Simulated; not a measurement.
Results of a calculation; reference values are marked as such.
Lr78+, configuration [Ar] 3d7. Code: a radial shooting solver on a logarithmic mesh with Libxc functionals. Model: Dirac Kohn-Sham, BLYP, spin-unpolarised, spherical densities, finite nucleus; open shells fill j = l - 1/2 first; Fermi nuclear charge, rms radius 5.95 fm (estimated from 0.836 A^(1/3) + 0.57 fm).

Spin-orbit splittings of the eigenvalues, e(l+1/2) - e(l-1/2), with zeta = 2 splitting/(2l+1) and mean radii in bohr:

| shell | occ. | splitting (eV) | zeta (eV) | <r> j=l-1/2 | <r> j=l+1/2 |
|---|---|---|---|---|---|
| 2p | 6 | 6889 | 4593 | 0.03718 | 0.04889 |
| 3p | 6 | 1755 | 1170 | 0.1113 | 0.1302 |
| 3d | 7 | 341.2 | 136.5 | 0.1109 | 0.1163 |

Cost: the calculation behind this needed 0.07 s of wall time on one thread (processor not recorded).
